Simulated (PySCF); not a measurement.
Orbital gap (eV) of eight compounds of closed-shell metals: PBE beside B3LYP, computed with PySCF for isolated molecules in the bases named; differences from unrounded values. The eight are the first of their class met in an unordered collection, after screening for sound electronic states; none was chosen by its value. Each molecule has one DFT geometry for both levels.

```json
[
 {"molecule": "Ga(Br)2(OH) (Br2GaHO), SMILES [OH][Ga]([Br])[Br]", "basis": "def2-TZVP", "B3LYP": "6.33", "PBE": "4.73", "difference": "-1.60"},
 {"molecule": "C3H9AlS, SMILES C[S][Al]([CH3])[CH3]", "basis": "def2-TZVP", "B3LYP": "6.02", "PBE": "4.54", "difference": "-1.48"},
 {"molecule": "Al(H)(NHMe)2 (C₂H₉AlN₂), SMILES C[NH][AlH][NH]C", "basis": "def2-TZVP", "B3LYP": "6.14", "PBE": "4.52", "difference": "-1.63"},
 {"molecule": "Al(Cl)(OH)2(OH2) (AlClH4O3), SMILES O.[OH][Al]([OH])[Cl] (of its parts, which are bonded in the computed structure), neutral, multiplicity 1", "basis": "def2-TZVP", "B3LYP": "7.39", "PBE": "5.54", "difference": "-1.84"},
 {"molecule": "AlClH4O2Si, SMILES [OH][Al]([OH])[SiH2]Cl", "basis": "def2-TZVP", "B3LYP": "6.47", "PBE": "4.90", "difference": "-1.57"},
 {"molecule": "Ga(H)(Cl)2(SH2) (Cl2GaH3S), SMILES S.[Cl][GaH][Cl] (of its parts, which are bonded in the computed structure), neutral, multiplicity 1", "basis": "def2-TZVP", "B3LYP": "7.12", "PBE": "5.31", "difference": "-1.80"},
 {"molecule": "Ga(H)(OH)2(OH2) (GaH5O3), SMILES O.[OH][GaH][OH] (of its parts, which are bonded in the computed structure), neutral, multiplicity 1", "basis": "def2-TZVP", "B3LYP": "7.89", "PBE": "5.94", "difference": "-1.95"},
 {"molecule": "Al(F)(NHMe)(OH) (CH₅AlFNO), SMILES [F][Al]([OH])[NH]C", "basis": "def2-TZVP", "B3LYP": "5.96", "PBE": "4.29", "difference": "-1.67"}
]
```

PBE lies below B3LYP in 8 and above it in 0 of the eight; the mean signed difference is -1.69 and the largest -1.95 eV.
